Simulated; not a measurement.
A set of 12 reactions (redistribution), with CCSD(T)/CBS values in kJ/mol:

```json
{"reaction": "`[SiH3][SiH]1[CH2][AlH]1` + `CB([SiH3])Cl` → `Cl[SiH]1[CH2][AlH]1` + `CB([SiH3])[SiH3]`", "ΔE": "35.5"}
{"reaction": "`OB(S)S` + `C[O][Mg][OH]` → `COB(S)S` + `[OH][Mg][OH]`", "ΔE": "-11.6"}
{"reaction": "`[OH][Mg][Cl]` + `[CH3][Mg][O][SiH3]` → `[OH][Mg][O][SiH3]` + `[CH3][Mg][Cl]`", "ΔE": "1.1"}
{"reaction": "`[SiH3][SiH2][GaH2]` + `N#C[CH2][AlH2]` → `[AlH2][CH2][SiH3]` + `N#C[SiH2][GaH2]`", "ΔE": "-42.0"}
{"reaction": "`C=C(F)BCl` + `[AlH2][SiH2][SiH]1C[SiH2]1` → `ClB[SiH]1C[SiH2]1` + `C=C(F)[SiH2][AlH2]`", "ΔE": "66.8"}
{"reaction": "`CN([SiH2]O)[SiH2]O` + `C=C[Si](N)(N)F` → `CN([SiH2]O)[SiH2]F` + `C=C[Si](N)(N)O`", "ΔE": "-3.8"}
{"reaction": "`CO[SiH2][SiH2]O` + `CBCCF` → `O[SiH2][SiH2]CF` + `CBCOC`", "ΔE": "155.1"}
{"reaction": "`N=C([SiH3])BO` + `[F][AlH][GeH3]` → `O[BH][AlH][F]` + `N=[C]([SiH3])[GeH3]`", "ΔE": "93.2"}
{"reaction": "`CN([SiH2]O)[SiH2]O` + `COBO` → `CN([SiH3])[SiH2]O` + `OBOCO`", "ΔE": "161.4"}
{"reaction": "`O[SiH](Cl)[SiH](Cl)Cl` + `CBF` → `F[SiH](Cl)Cl` + `CB[SiH](O)Cl`", "ΔE": "19.7"}
{"reaction": "`N[SiH2]N[SiH](N)F` + `CB[CH2][AlH2]` → `N[SiH2]B[CH2][AlH2]` + `CN[SiH](N)F`", "ΔE": "149.1"}
{"reaction": "`CC[CH2][AlH][F]` + `[SiH3]O[SiH2]S` → `[F][AlH][O][SiH3]` + `CCC[SiH2]S`", "ΔE": "-56.1"}
```

Gas-phase electronic energies from the program, PBE0-D4/def2-TZVP geometries. CCSD(T)/CBS adds triple-zeta CCSD(T) − MP2 to the extrapolated MP2 energy (def2 sets, frozen cores). This one scheme is used for every species. DFT in def2-TZVPP. B3LYP here is the variant with VWN-RPA as its local correlation; programs differ in this. For Ga, Ge, Mg outer-core shells are correlated without core-valence functions, which leaves a few kJ/mol of doubt a bond. Scalar relativity is left out up to krypton. Each species was taken in one conformer, which may not be the lowest. Close contacts that the SMILES don't draw, and that count in the energies: H···Al 1.99 Å in `[AlH2][SiH2][SiH]1C[SiH2]1`; H···Al 1.86 Å in `N[SiH2]B[CH2][AlH2]`.

Q: Give the mean, mean absolute and largest difference (level minus CCSD(T)/CBS, kJ/mol) for: PBE-D4, B3LYP-D4, ωB97X-V, ωB97M-V, B2PLYP, PBE, r2SCAN, PBE0, B3LYP, HF/def2-TZVPP, MP2/def2-TZVPP, SCS-MP2/def2-TZVPP, CCSD/def2-TZVPP, CCSD(T)/def2-TZVPP. (Best estimate.)

A: Computed: 
| level | mean | mean absolute | largest |
| --- | --- | --- | --- |
| PBE-D4 | -0.4 | 10.3 | -29.5 |
| B3LYP-D4 | 1.0 | 3.6 | 8.7 |
| ωB97X-V | -0.4 | 2.9 | -8.0 |
| ωB97M-V | 0.0 | 2.4 | -6.1 |
| B2PLYP | 0.3 | 2.3 | 6.8 |
| PBE | -1.1 | 10.1 | -29.6 |
| r2SCAN | 1.4 | 5.1 | 14.0 |
| PBE0 | 0.8 | 7.9 | 19.4 |
| B3LYP | -0.1 | 4.4 | -10.2 |
| HF/def2-TZVPP | 2.0 | 9.0 | 38.9 |
| MP2/def2-TZVPP | 0.7 | 3.0 | 8.6 |
| SCS-MP2/def2-TZVPP | -0.6 | 3.2 | 9.6 |
| CCSD/def2-TZVPP | -0.2 | 1.8 | 5.6 |
| CCSD(T)/def2-TZVPP | -0.5 | 1.5 | -4.3 |

The largest T1 diagnostic in the set is 0.015, for `ClB[SiH]1C[SiH2]1` (customary mark 0.02).

CCSD(T)/CBS is a level of theory with its own doubt, and the functionals carry their triple-zeta basis error, so these figures describe this set and don't rank the functionals.

Wall times of runs on species here (4 to 15 atoms): PBE0-D4/def2-TZVPP single point (47 runs), 0.6 to 10 s each on 2 to 4 threads, plus one NVIDIA H100 GPU for 10 of the runs; B3LYP-D4/def2-TZVPP single point (47 runs), 0.85 to 10 s each on 2 to 4 threads, plus one NVIDIA H100 GPU for 10 of the runs; B97M-V/def2-TZVPP single point (26 runs), 2 to 14 s each on 2 to 4 threads, plus one NVIDIA H100 GPU for 2 of the runs; wB97M-V/def2-TZVPP single point (47 runs), 2.6 to 21 s each on 2 to 4 threads, plus one NVIDIA H100 GPU for 10 of the runs; PBE0-D4/def2-TZVP relaxation (47 runs), 2.9 s to 4.2 min each on 2 to 4 threads, plus one NVIDIA H100 GPU for 11 of the runs; PBE0-D4/def2-TZVP vibrational analysis (26 runs), 8.5 s to 7.9 min each on 2 to 4 threads, plus one NVIDIA H100 GPU for 2 of the runs. They ran on various AMD EPYC, Arm Neoverse and Intel Xeon processors (where recorded). Some hosts and some GPUs were shared with other jobs. The program was a development build.
